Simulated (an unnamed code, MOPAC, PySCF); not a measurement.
Pair of molecules: HF (SMILES F) (first 2 atoms) with CHF3 (SMILES FC(F)F); geometry from B3LYP-D3(BJ)/def2-TZVP, rigid monomers moved along the line of their centres of mass till H2···F3 is 1.83 Å.
(charge 0, multiplicity 1):
| atom | x (Å) | y (Å) | z (Å) |
|---|---|---|---|
| F | 0.2502 | 0.2326 | -0.1442 |
| H | -0.0247 | 0.9142 | 0.4229 |
| F | -0.1677 | 1.1236 | 2.2358 |
| C | 0.2165 | -0.0516 | 2.8006 |
| F | -0.8233 | -0.5347 | 3.4839 |
| F | 1.2103 | 0.2111 | 3.6520 |
| H | 0.5347 | -0.7448 | 2.0234 |

Counterpoise-corrected where a basis set is named; no monomer relaxation. Rows marked so take none.

Rows in 6-31G*, STO-3G carry no dispersion term and start afresh at each structure (6-31G* with six Cartesian d functions). The state that PM3, PM6 reach isn't checked.

Programs: the unnamed code with Gaussian orbitals; MOPAC for PM3, PM6 (differences of heats of formation); PySCF for 6-31G* rows, STO-3G rows, the dispersion terms.

```tsv
level	interaction energy (kJ/mol)
PM3	-11.9
PM6	23.1
HF/STO-3G (no counterpoise)	-7.5
HF/6-31G* (no counterpoise)	-16.1
HF/aug-cc-pVTZ	-3.1
PBE-D3(BJ)/def2-TZVPPD	-9.6
r2SCAN/def2-TZVPPD	[?]
r2SCAN-D3(BJ)/def2-TZVPPD	-12.2
wB97X-V/def2-TZVPPD	[?]
```

Q: Some entries are withheld; supply them.

A: 
- r2SCAN/def2-TZVPPD, interaction energy (kJ/mol): -11.5
- wB97X-V/def2-TZVPPD, interaction energy (kJ/mol): -10.3
